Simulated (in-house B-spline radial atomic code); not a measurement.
Rn. Computed with a B-spline radial atomic code. Model: non-relativistic spherical atom: semilocal Troullier-Martins pseudo-atom, one channel per l, against all electrons, high spin, G0W0 and RPA with empty states to l = 8, local potential for every l without a channel, a model core (radius 0 = none) keeps its share of the functional.

The core holds an angular momentum without a channel of its own, so the local potential lets valence electrons into it.

Without relativity these are model numbers for so heavy an element.

What the tables leave out is listed at the end.

The pseudopotential gives back the lowest level of each angular momentum of its own functional in the configuration it was made in; a second state of the same l is only approximately right. Exact exchange, RPA and GW see the smooth pseudo-orbitals and miss the exchange with the core, for which the functional's share stands in. The column with an uncorrelated core keeps all orbitals and exact exchange, and so separates missing core correlation from pseudisation. Only the three outermost levels and the lowest empty one were computed. RPA here is direct RPA, with no exchange kernel, and its energies carry an (l + 1/2)⁻⁴ tail. A hybrid on a potential with a model core restores only its own semilocal share of the core's exchange.

Command:
```bash
python run_psgw.py task.json out
```
Settings (lengths in bohr, energies in hartree):
```
Z                      86
electrons              86
configuration          [Xe] 4f14 5d10 6s2 6p6
generated_in           [Xe] 4f14 5d10 6s2 6p6
functional             pbe,pbe
core_shells            13
radius_factor          1.15
core_correction        False
```

Time taken, with all properties: 46 s on 1 thread of Arm Neoverse N1, on a shared host.

Given: made with PBE; model core radius 0 bohr; local radius 2.198 bohr; mean-field start PBE.

Valence shells of the generating configuration: 6s, 6p.

Channel: s 2.156, p 2.436 (radii in bohr).

Computed: largest level miss in the spin-unpolarised generating configuration 0 eV; valence RPA correlation energy all-electron orbitals -0.32471 hartree; valence RPA correlation energy pseudo -0.5067 hartree; pseudo-atom RPA polarisability 34.364 bohr³.

| level | occupied | mean-field all-electron (eV) | mean-field pseudo minus all (eV) | G0W0 all-electron (eV) | G0W0 uncorrelated core minus all (eV) | G0W0 pseudo minus all (eV) | exchange self-energy all-electron (eV) | exchange self-energy pseudo (eV) |
| --- | --- | --- | --- | --- | --- | --- | --- | --- |
| 6p | 1 | -7.8301 | 0 | -11.677 | 0.32 | -0.048 | -17.571 | -14.279 |

What is the all-electron RPA polarisability, core included?

31.361 bohr³.

Given: mean-field start PBE0.

Computed: valence RPA correlation energy all-electron orbitals -0.29792 hartree; valence RPA correlation energy pseudo -0.43644 hartree; all-electron RPA polarisability, core included 27.521 bohr³.

| level | occupied | mean-field all-electron (eV) | mean-field pseudo minus all (eV) | G0W0 all-electron (eV) | G0W0 uncorrelated core minus all (eV) | G0W0 pseudo minus all (eV) | exchange self-energy all-electron (eV) | exchange self-energy pseudo (eV) |
| --- | --- | --- | --- | --- | --- | --- | --- | --- |
| 6p | 1 | -9.0281 | 0.047 | -11.891 | 0.324 | -0.061 | -17.576 | -14.302 |

What is the pseudo-atom RPA polarisability?

30.239 bohr³.

Given: mean-field start Hartree-Fock.

Computed: valence RPA correlation energy all-electron orbitals -0.24009 hartree; valence RPA correlation energy pseudo -0.32075 hartree; all-electron RPA polarisability, core included 21.852 bohr³.

```
level  occupied  mean-field all-electron (eV)  mean-field pseudo minus all (eV)  G0W0 all-electron (eV)  G0W0 uncorrelated core minus all (eV)  G0W0 pseudo minus all (eV)  exchange self-energy all-electron (eV)  exchange self-energy pseudo (eV)
   6p         1                       -11.647                             0.095                 -12.317                                   0.31                       0.119                                 -17.347                           -14.261
```

What is the pseudo-atom RPA polarisability?

23.5 bohr³.

Among the listed levels the largest G0W0 shift of the pseudo-atom is +0.12 eV, for 6p on the Hartree-Fock start, while leaving the core uncorrelated moves that level by +0.31 eV. The rest, -0.19 eV, comes from pseudisation and the lost core exchange. Not in the tables (levels of low weight, unsolved or above zero; the highest and the empty levels are kept at any weight): on PBE the G0W0 levels 6s (pseudo minus all -1.95 eV, weights 0.21 and 0.08); on PBE0 the G0W0 levels 6s (pseudo minus all +3.37 eV, weights 0.34 and 0.23); on Hartree-Fock the G0W0 levels 6s (pseudo minus all +1.50 eV, weights 0.73 and 0.85).
